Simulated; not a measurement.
Input (B3LYP-D3(BJ)/def2-TZVP):

Input:
```yaml
crystal:
  periodic: [false, false, false]
  atoms:
    - {symbol: Zn, position_ang: [-0.00558465, 0.17881561, 0.03280314]}
    - {symbol: O, position_ang: [1.24677621, -0.13865366, -1.08390633]}
    - {symbol: H, position_ang: [1.81124222, 0.53918780, -1.44926930]}
    - {symbol: O, position_ang: [-1.24521224, -0.53679818, 0.96427532]}
    - {symbol: H, position_ang: [-1.82232881, -0.04185584, 1.54187501]}
basis:
  gaussian:
    orbitals: def2-TZVP
hamiltonian:
  xc: b3lyp
  dispersion: d3bj
relax: {f_tol: 0.002, max_steps: 150}
```

Output:

```
WARN dft: RAYON_NUM_THREADS=1 ignored (pool sized by the plan → 1); use --threads N
Functional definition: B3LYP
integrals: 0.04 GiB planned
915 factors; their error is unknown
mean field: 0.42 GiB planned
mean field evaluation 1: about -52536.2039 eV, gradient 9.6e1 eV
mean field evaluation 2: about -52463.9328 eV, gradient 2.1e2 eV
mean field evaluation 4: about -52550.2152 eV, gradient 4.2e0 eV
mean field evaluation 8: about -52550.3030 eV, gradient 2.6e-1 eV
mean field evaluation 16: about -52550.3031 eV, gradient 1.1e-5 eV
mean field -52550.30310855 eV, -1931.1880193643 hartree, gradient 1.1e-5 eV, S^2 0.000000; 0 other end points of the search recorded, 0 dependent functions left out
the calculation of the forces begins
reference -52550.30332836 eV, -1931.1880274423 hartree; 24, 24 occupied and 98, 98 virtual orbitals, 915 factors
relax step   1: F+E_penalty+E_count = -52550.40061716 eV  Δ(F+E_penalty+E_count) = +0.000e0 eV  max|allowed force component| = 1.391e0 eV/Å  Δτ_max = 0.0000 Å  (27 SCF iters, accepted)
these checks for a lower state are left out or cut short: starts, cluster_reference, orbital_swaps, neighbouring_geometries, increment
integrals: 0.04 GiB planned
915 factors; their error is unknown
mean field: 0.41 GiB planned
mean field -52550.49433671 eV, -1931.1950468697 hartree, gradient 1.5e-5 eV, S^2 0.000000; 0 other end points of the search recorded, 0 dependent functions left out
the calculation of the forces begins
reference -52550.49455797 eV, -1931.1950550009 hartree; 24, 24 occupied and 98, 98 virtual orbitals, 915 factors
relax step   2: F+E_penalty+E_count = -52550.59071820 eV  Δ(F+E_penalty+E_count) = -1.901e-1 eV  max|allowed force component| = 7.047e-1 eV/Å  Δτ_max = 0.0907 Å  (29 SCF iters, accepted)
these checks for a lower state are left out or cut short: starts, cluster_reference, orbital_swaps, neighbouring_geometries, increment
integrals: 0.04 GiB planned
915 factors; their error is unknown
mean field: 0.41 GiB planned
mean field -52550.60895103 eV, -1931.1992588684 hartree, gradient 1.2e-5 eV, S^2 0.000000; 0 other end points of the search recorded, 0 dependent functions left out
the calculation of the forces begins
reference -52550.60917462 eV, -1931.1992670850 hartree; 24, 24 occupied and 98, 98 virtual orbitals, 915 factors
relax step   3: F+E_penalty+E_count = -52550.70409514 eV  Δ(F+E_penalty+E_count) = -1.134e-1 eV  max|allowed force component| = 3.889e-1 eV/Å  Δτ_max = 0.1929 Å  (36 SCF iters, accepted)
these checks for a lower state are left out or cut short: starts, cluster_reference, orbital_swaps, neighbouring_geometries, increment
integrals: 0.04 GiB planned
915 factors; their error is unknown
mean field: 0.41 GiB planned
mean field evaluation 32: about -52550.4967 eV, gradient 6.1e0 eV
mean field -52550.63952023 eV, -1931.2003822656 hartree, gradient 2.0e-5 eV, S^2 0.000000; 0 other end points of the search recorded, 0 dependent functions left out
the calculation of the forces begins
reference -52550.63974430 eV, -1931.2003905001 hartree; 24, 24 occupied and 98, 98 virtual orbitals, 915 factors
relax step   4: F+E_penalty+E_count = -52550.73498344 eV  Δ(F+E_penalty+E_count) = -3.089e-2 eV  max|allowed force component| = 3.013e-1 eV/Å  Δτ_max = 0.0837 Å  (30 SCF iters, accepted)
these checks for a lower state are left out or cut short: starts, cluster_reference, orbital_swaps, neighbouring_geometries, increment
integrals: 0.04 GiB planned
915 factors; their error is unknown
mean field: 0.41 GiB planned
mean field -52550.64970373 eV, -1931.2007565024 hartree, gradient 1.3e-5 eV, S^2 0.000000; 0 other end points of the search recorded, 0 dependent functions left out
the calculation of the forces begins
reference -52550.64992767 eV, -1931.2007647322 hartree; 24, 24 occupied and 98, 98 virtual orbitals, 915 factors
relax step   5: F+E_penalty+E_count = -52550.74543804 eV  Δ(F+E_penalty+E_count) = -1.045e-2 eV  max|allowed force component| = 7.382e-2 eV/Å  Δτ_max = 0.0422 Å  (30 SCF iters, accepted)
these checks for a lower state are left out or cut short: starts, cluster_reference, orbital_swaps, neighbouring_geometries, increment
integrals: 0.04 GiB planned
915 factors; their error is unknown
mean field: 0.41 GiB planned
mean field -52550.65177682 eV, -1931.2008326870 hartree, gradient 1.2e-5 eV, S^2 0.000000; 0 other end points of the search recorded, 0 dependent functions left out
the calculation of the forces begins
reference -52550.65200065 eV, -1931.2008409126 hartree; 24, 24 occupied and 98, 98 virtual orbitals, 915 factors
relax step   6: F+E_penalty+E_count = -52550.74771758 eV  Δ(F+E_penalty+E_count) = -2.280e-3 eV  max|allowed force component| = 2.285e-2 eV/Å  Δτ_max = 0.0296 Å  (30 SCF iters, accepted)
these checks for a lower state are left out or cut short: starts, cluster_reference, orbital_swaps, neighbouring_geometries, increment
integrals: 0.04 GiB planned
915 factors; their error is unknown
mean field: 0.41 GiB planned
mean field -52550.65221260 eV, -1931.2008487018 hartree, gradient 1.4e-5 eV, S^2 0.000000; 0 other end points of the search recorded, 0 dependent functions left out
the calculation of the forces begins
reference -52550.65243637 eV, -1931.2008569250 hartree; 24, 24 occupied and 98, 98 virtual orbitals, 915 factors
relax step   7: F+E_penalty+E_count = -52550.74818030 eV  Δ(F+E_penalty+E_count) = -4.627e-4 eV  max|allowed force component| = 5.482e-2 eV/Å  Δτ_max = 0.0260 Å  (30 SCF iters, accepted)
these checks for a lower state are left out or cut short: starts, cluster_reference, orbital_swaps, neighbouring_geometries, increment
integrals: 0.04 GiB planned
915 factors; their error is unknown
mean field: 0.41 GiB planned
mean field evaluation 64: about -52550.4450 eV, gradient 4.3e-5 eV
mean field -52550.44500950 eV, -1931.1932341281 hartree, gradient 1.2e-5 eV, S^2 0.000000; 0 other end points of the search recorded, 0 dependent functions left out
the calculation of the forces begins
reference -52550.44523151 eV, -1931.1932422869 hartree; 24, 24 occupied and 98, 98 virtual orbitals, 915 factors
relax step   8: F+E_penalty+E_count = -52550.54099936 eV  Δ(F+E_penalty+E_count) = +2.072e-1 eV  max|allowed force component| = 2.311e0 eV/Å  Δτ_max = 0.1958 Å  (34 SCF iters, rejected (line search))
these checks for a lower state are left out or cut short: starts, cluster_reference, orbital_swaps, neighbouring_geometries, increment
integrals: 0.04 GiB planned
915 factors; their error is unknown
mean field: 0.41 GiB planned
mean field -52550.65669993 eV, -1931.2010136081 hartree, gradient 1.3e-5 eV, S^2 0.000000; 0 other end points of the search recorded, 0 dependent functions left out
the calculation of the forces begins
reference -52550.65692265 eV, -1931.2010217928 hartree; 24, 24 occupied and 98, 98 virtual orbitals, 915 factors
relax step   9: F+E_penalty+E_count = -52550.75265807 eV  Δ(F+E_penalty+E_count) = -4.478e-3 eV  max|allowed force component| = 8.976e-2 eV/Å  Δτ_max = 0.0979 Å  (36 SCF iters, accepted)
these checks for a lower state are left out or cut short: starts, cluster_reference, orbital_swaps, neighbouring_geometries, increment
integrals: 0.04 GiB planned
915 factors; their error is unknown
mean field: 0.41 GiB planned
mean field -52550.62968109 eV, -1931.2000206838 hartree, gradient 1.2e-5 eV, S^2 0.000000; 0 other end points of the search recorded, 0 dependent functions left out
the calculation of the forces begins
reference -52550.62990324 eV, -1931.2000288479 hartree; 24, 24 occupied and 98, 98 virtual orbitals, 915 factors
relax step  10: F+E_penalty+E_count = -52550.72557433 eV  Δ(F+E_penalty+E_count) = +2.708e-2 eV  max|allowed force component| = 9.536e-1 eV/Å  Δτ_max = 0.0984 Å  (36 SCF iters, rejected (line search))
these checks for a lower state are left out or cut short: starts, cluster_reference, orbital_swaps, neighbouring_geometries, increment
integrals: 0.04 GiB planned
915 factors; their error is unknown
mean field: 0.41 GiB planned
mean field -52550.66024131 eV, -1931.2011437512 hartree, gradient 9.1e-6 eV, S^2 0.000000; 0 other end points of the search recorded, 0 dependent functions left out
the calculation of the forces begins
reference -52550.66046364 eV, -1931.2011519218 hartree; 24, 24 occupied and 98, 98 virtual orbitals, 915 factors
relax step  11: F+E_penalty+E_count = -52550.75622367 eV  Δ(F+E_penalty+E_count) = -3.566e-3 eV  max|allowed force component| = 5.729e-2 eV/Å  Δτ_max = 0.0492 Å  (30 SCF iters, accepted)
these checks for a lower state are left out or cut short: starts, cluster_reference, orbital_swaps, neighbouring_geometries, increment
integrals: 0.04 GiB planned
915 factors; their error is unknown
mean field: 0.41 GiB planned
mean field evaluation 96: about -52550.6633 eV, gradient 8.7e-6 eV
mean field -52550.66333322 eV, -1931.2012573769 hartree, gradient 8.7e-6 eV, S^2 0.000000; 0 other end points of the search recorded, 0 dependent functions left out
the calculation of the forces begins
reference -52550.66355505 eV, -1931.2012655290 hartree; 24, 24 occupied and 98, 98 virtual orbitals, 915 factors
relax step  12: F+E_penalty+E_count = -52550.75932352 eV  Δ(F+E_penalty+E_count) = -3.100e-3 eV  max|allowed force component| = 5.089e-2 eV/Å  Δτ_max = 0.0500 Å  (30 SCF iters, accepted)
these checks for a lower state are left out or cut short: starts, cluster_reference, orbital_swaps, neighbouring_geometries, increment
integrals: 0.04 GiB planned
915 factors; their error is unknown
mean field: 0.41 GiB planned
mean field -52550.66576913 eV, -1931.2013468950 hartree, gradient 1.5e-5 eV, S^2 0.000000; 0 other end points of the search recorded, 0 dependent functions left out
the calculation of the forces begins
reference -52550.66599039 eV, -1931.2013550261 hartree; 24, 24 occupied and 98, 98 virtual orbitals, 915 factors
relax step  13: F+E_penalty+E_count = -52550.76177500 eV  Δ(F+E_penalty+E_count) = -2.451e-3 eV  max|allowed force component| = 7.051e-3 eV/Å  Δτ_max = 0.0738 Å  (30 SCF iters, accepted)
these checks for a lower state are left out or cut short: starts, cluster_reference, orbital_swaps, neighbouring_geometries, increment
integrals: 0.04 GiB planned
915 factors; their error is unknown
mean field: 0.41 GiB planned
mean field -52550.66574190 eV, -1931.2013458943 hartree, gradient 1.2e-5 eV, S^2 0.000000; 0 other end points of the search recorded, 0 dependent functions left out
the calculation of the forces begins
reference -52550.66596318 eV, -1931.2013540262 hartree; 24, 24 occupied and 98, 98 virtual orbitals, 915 factors
relax step  14: F+E_penalty+E_count = -52550.76172398 eV  Δ(F+E_penalty+E_count) = +5.103e-5 eV  max|allowed force component| = 2.126e-2 eV/Å  Δτ_max = 0.0135 Å  (30 SCF iters, rejected (line search))
these checks for a lower state are left out or cut short: starts, cluster_reference, orbital_swaps, neighbouring_geometries, increment
integrals: 0.04 GiB planned
915 factors; their error is unknown
mean field: 0.41 GiB planned
mean field -52550.66581261 eV, -1931.2013484926 hartree, gradient 1.2e-5 eV, S^2 0.000000; 0 other end points of the search recorded, 0 dependent functions left out
the calculation of the forces begins
reference -52550.66603385 eV, -1931.2013566231 hartree; 24, 24 occupied and 98, 98 virtual orbitals, 915 factors
relax step  15: F+E_penalty+E_count = -52550.76181693 eV  Δ(F+E_penalty+E_count) = -4.193e-5 eV  max|allowed force component| = 3.495e-3 eV/Å  Δτ_max = 0.0067 Å  (30 SCF iters, accepted)
these checks for a lower state are left out or cut short: starts, cluster_reference, orbital_swaps, neighbouring_geometries, increment
integrals: 0.04 GiB planned
915 factors; their error is unknown
mean field: 0.41 GiB planned
mean field -52550.66582873 eV, -1931.2013490852 hartree, gradient 1.2e-5 eV, S^2 0.000000; 0 other end points of the search recorded, 0 dependent functions left out
the calculation of the forces begins
reference -52550.66604996 eV, -1931.2013572152 hartree; 24, 24 occupied and 98, 98 virtual orbitals, 915 factors
relax step  16: F+E_penalty+E_count = -52550.76182881 eV  Δ(F+E_penalty+E_count) = -1.188e-5 eV  max|allowed force component| = 1.062e-3 eV/Å  Δτ_max = 0.0059 Å  (31 SCF iters, accepted)
integrals: 0.04 GiB planned
915 factors; their error is unknown
mean field: 0.41 GiB planned
mean field evaluation 128: about -52550.6658 eV, gradient 2.4e-1 eV
mean field -52550.66582873 eV, -1931.2013490852 hartree, gradient 1.2e-5 eV, S^2 0.000000; 1 other end points of the search recorded, 0 dependent functions left out
the calculation of the forces begins
reference -52550.66604996 eV, -1931.2013572152 hartree; 24, 24 occupied and 98, 98 virtual orbitals, 915 factors
Total energy: -52550.76205004 eV, -1931.2048851530 hartree
Atom 0 at    -0.001195    -0.167900    -0.029270 Å, force     0.000014     0.001062     0.000181 eV/Å
Atom 1 at     1.152114    -0.003800    -1.370105 Å, force    -0.000455    -0.001006    -0.000248 eV/Å
Atom 2 at     1.889424     0.589462    -1.198095 Å, force     0.000424     0.000468     0.000166 eV/Å
Atom 3 at    -1.152586    -0.508662     1.279573 Å, force     0.000514    -0.001037    -0.000133 eV/Å
Atom 4 at    -1.902864     0.091596     1.323674 Å, force    -0.000497     0.000513     0.000035 eV/Å
Dipole moment:    -0.004446     0.409191     0.074094 e Å
```
